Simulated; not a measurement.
The numbers below are computed, except where a source is named.
Bk+, configuration [Rn] 5f9 7s1.

Level of theory: scalar-relativistic Kohn-Sham, r2SCAN, spin-polarised, spherical densities, finite nucleus; open shells are filled with parallel spins first (spin-orbit coupling, left out, can overturn this in heavy ions); meta-GGA in the generalised Kohn-Sham scheme; Fermi nuclear charge, rms radius 5.82 fm (estimated from 0.836 A^(1/3) + 0.57 fm) (a radial shooting solver on a logarithmic mesh with Libxc functionals).

Energy parts (hartree):
total: -32051.8420
kinetic: 38549.2387
electron-nucleus: -81902.7363
Hartree: 11821.7827
exchange-correlation: -520.1272

Orbitals (lengths in bohr, moments of r in powers of bohr; r(90%) holds 90 % of the orbital's charge):
| orbital | occ. | eigenvalue (hartree) | <r^4> | r(90%) |
|---|---|---|---|---|
| 1s up | 1 | -4858.550 | 1.472e-07 | 0.0235 |
| 1s down | 1 | -4858.550 | 1.472e-07 | 0.0235 |
| 2s down | 1 | -928.9339 | 0.00001960 | 0.0828 |
| 2s up | 1 | -928.9339 | 0.00001960 | 0.0828 |
| 2p up | 3 | -756.8195 | 0.00001889 | 0.0819 |
| 2p down | 3 | -756.8193 | 0.00001889 | 0.0819 |
| 3s up | 1 | -239.2459 | 0.0006882 | 0.201 |
| 3s down | 1 | -239.2139 | 0.0006880 | 0.201 |
| 3p up | 3 | -191.9116 | 0.0008570 | 0.212 |
| 3p down | 3 | -191.8778 | 0.0008569 | 0.212 |
| 3d up | 5 | -153.9788 | 0.0006683 | 0.200 |
| 3d down | 5 | -153.9530 | 0.0006681 | 0.200 |
| 4s up | 1 | -63.28551 | 0.01350 | 0.419 |
| 4s down | 1 | -63.27058 | 0.01351 | 0.420 |
| 4p up | 3 | -47.80655 | 0.01924 | 0.459 |
| 4p down | 3 | -47.79726 | 0.01924 | 0.459 |
| 4d up | 5 | -33.29426 | 0.02387 | 0.486 |
| 4d down | 5 | -33.28243 | 0.02384 | 0.486 |
| 4f up | 7 | -18.37006 | 0.02537 | 0.495 |
| 4f down | 7 | -18.34389 | 0.02530 | 0.494 |
| 5s up | 1 | -14.58790 | 0.2322 | 0.851 |
| 5s down | 1 | -14.49962 | 0.2294 | 0.848 |
| 5p up | 3 | -9.72314 | 0.3870 | 0.968 |
| 5p down | 3 | -9.59980 | 0.3824 | 0.965 |
| 5d up | 5 | -4.84355 | 0.7610 | 1.15 |
| 5d down | 5 | -4.69378 | 0.7588 | 1.15 |
| 6s up | 1 | -2.32758 | 5.646 | 1.89 |
| 6s down | 1 | -2.20846 | 5.994 | 1.92 |
| 6p up | 3 | -1.17271 | 15.18 | 2.42 |
| 6p down | 3 | -1.09335 | 15.84 | 2.46 |
| 5f up | 7 | -0.42064 | 7.963 | 1.97 |
| 7s up | 1 | -0.35854 | 316.1 | 5.21 |
| 7s down | 0 | -0.28306 | 410.1 | 5.57 |
| 5f down | 2 | -0.28050 | 11.59 | 2.10 |
| 6d up | 0 | -0.25064 | 183.3 | 4.59 |
| 6d down | 0 | -0.19511 | 322.7 | 5.24 |
| 7p up | 0 | -0.18694 | 750.2 | 6.46 |

The highest occupied level is 5f down at -7.633 eV. The configuration is held as typed, so some empty levels lie below it. The electron density at the nucleus is 1.054e+07 e/bohr^3 (large components only). Summed over all electrons, <r^2> = 70.01 bohr^2, which gives a Langevin (diamagnetic) susceptibility term of -55.4 x 10^-6 cm^3/mol. For comparison, the ionisation energy in NIST's Atomic Spectra Database is 11.9 eV (semi-empirical). In exact Kohn-Sham theory the highest level is minus the ionisation energy, but local and semilocal functionals leave it too shallow, through self-interaction and a potential that decays too fast; potentials with the right tail come closer.

Time and hardware: the calculation behind this needed 0.47 s (wall time) on one thread (processor not recorded).
